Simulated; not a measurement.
Isoelectronic series with 73 electrons, each ion in its NIST ground configuration. Calculated with a radial shooting solver on a logarithmic mesh with Libxc functionals: scalar-relativistic Kohn-Sham, r2SCAN, spin-polarised, spherical densities, finite nucleus; open shells are filled with parallel spins first (spin-orbit coupling, left out, can overturn this in heavy ions); meta-GGA in the generalised Kohn-Sham scheme; Fermi nuclear charge, rms radius of each element as measured or else 0.836 A^(1/3) + 0.57 fm. Total energies (hartree) and mean radii <r> (bohr) (* marks an orbital that is empty in some or all of the ions):

| ion | configuration | E (hartree) | 5d down* | 5d up | 4f down | 4f up | 5p down |
|---|---|---|---|---|---|---|---|
| Ta | [Xe] 4f14 5d3 6s2 | -15604.0051 | 2.405 | 2.185 | 0.6359 | 0.6414 | 1.284 |
| Os3+ | [Xe] 4f14 5d5 | -17250.8221 | 1.585 | 1.589 | 0.5532 | 0.5579 | 1.149 |
| Au6+ | [Xe] 4f14 5d5 | -19000.7476 | 1.283 | 1.291 | 0.4947 | 0.4976 | 1.029 |
| Pb9+ | [Xe] 4f14 5d5 | -20856.0130 | 1.107 | 1.113 | 0.4497 | 0.4516 | 0.9323 |
| At12+ | [Xe] 4f14 5d5 | -22819.7749 | 0.9833 | 0.9878 | 0.4135 | 0.4148 | 0.8528 |
| Ra15+ | [Xe] 4f14 5d5 | -24895.1611 | 0.8890 | 0.8924 | 0.3834 | 0.3844 | 0.7865 |
| Pa18+ | [Xe] 4f14 5d5 | -27087.2497 | 0.8135 | 0.8162 | 0.3579 | 0.3586 | 0.7301 |
| Pu21+ | [Xe] 4f14 5d5 | -29399.1815 | 0.7512 | 0.7534 | 0.3358 | 0.3364 | 0.6814 |
| Bk24+ | [Xe] 4f14 5d5 | -31838.7123 | 0.6986 | 0.7004 | 0.3165 | 0.3170 | 0.6389 |
| Fm27+ | [Xe] 4f14 5d5 | -34409.6436 | 0.6534 | 0.6549 | 0.2995 | 0.2999 | 0.6014 |
| Sg33+ | [Xe] 4f14 5d5 | -39977.8940 | 0.5793 | 0.5805 | 0.2706 | 0.2709 | 0.5381 |
| Mt36+ | [Xe] 4f14 5d5 | -42992.1361 | 0.5485 | 0.5496 | 0.2583 | 0.2585 | 0.5110 |

Estimate the row of Lr30+ ([Xe] 4f14 5d5).

Answer. E (hartree) -37119.8267; 5d down* 0.6140; 5d up 0.6153; 4f down 0.2843; 4f up 0.2846; 5p down 0.5680.

Cost: 13 timed runs behind this took 0.2 to 0.27 s of wall time each (median 0.23 s), on one thread (processor not recorded).
